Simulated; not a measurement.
Reactions of C2H10Si2, SMILES `C[SiH](C)[SiH3]`.

Computed with an electronic-structure code on PBE0-D4/def2-TZVP structures; ΔE is electronic, products minus reactants. CCSD(T)/CBS is the MP2 limit (def2-TZVPP, def2-QZVPP) plus CCSD(T) − MP2 in def2-TZVPP, frozen cores. This one scheme is used for every species. DFT in def2-TZVPP. Elements past krypton have def2 core potentials. For Br, Ge, I outer-core shells are correlated without core-valence functions, which leaves a few kJ/mol of doubt a bond. Scalar relativity is left out up to krypton. One conformer a species, not always the lowest.

```
                                                                           reaction  ωB97M-V (eV)  B2PLYP (eV)  ωB97X-V (eV)
                                           `C[SiH](C)[SiH3]` → `C[SiH3]` + `C[SiH]`          2.34         2.33          2.54
                                  `C[SiH](C)[SiH3]` + H₂O → `C[SiH](O)[SiH3]` + CH₄         -0.96        -1.03         -0.97
               `C[SiH](C)[SiH3]` + `[NH2][AlH2]` → `C[SiH]([SiH3])[NH][AlH2]` + CH₄         -0.62        -0.64         -0.61
                                   `C[SiH](C)[SiH3]` + HI → `C[SiH]([SiH3])I` + CH₄         -1.04        -1.06         -1.04
                                     `C[SiH](C)[SiH3]` + HBr → `C[SiH](C)Br` + SiH₄         -1.19        -1.17         -1.13
                                               `C[SiH](C)[SiH3]` → `CC[SiH2][SiH3]`          0.54         0.53          0.51
                                                `C[SiH](C)[SiH3]` → `C[Si]C` + SiH₄          2.29         2.28          2.49
                                          `C[SiH](C)[SiH3]` → `C[SiH2]C` + `[SiH2]`          2.35         2.35          2.55
`C[SiH](C)[SiH3]` + `[OH][GeH2][O][SiH3]` → `[SiH3][O][GeH2][O][SiH3]` + `C[SiH2]C`         -1.07        -1.09         -1.03
                              `C[SiH](C)[SiH3]` + `C=N` → `C=N[SiH](C)[SiH3]` + CH₄         -0.44        -0.48         -0.43
```

(1) Give the CCSD(T)/CBS values in the same order. (Best estimate.)

Largest T1 diagnostic: 0.014, for `[SiH2]`.

## Answers

(1) The program gave: 2.43, -0.93, -0.64, -1.11, -1.16, 0.53, 2.37, 2.43, -1.06, -0.44 eV.

Wall times of runs on species here (2 to 15 atoms): PBE0-D4/def2-TZVPP single point (21 runs), 0.2 to 7 s each on 2 to 8 threads, plus one NVIDIA H100 GPU for one of the runs; CCSD(T)/def2-QZVPP single point (9 runs), 1.4 s to 3.9 min each on 2 threads; CCSD(T)/def2-TZVPP single point (21 runs), 0.3 s to 22 min each on 2 to 8 threads, plus one NVIDIA H100 GPU for one of the runs; PBE0-D4/def2-TZVP vibrational analysis (17 runs), 0.8 s to 3.1 min each on 2 to 8 threads. They ran on various AMD EPYC, Arm Neoverse and Intel Xeon processors (where recorded). Some hosts and some GPUs were shared, and the program was a development build.
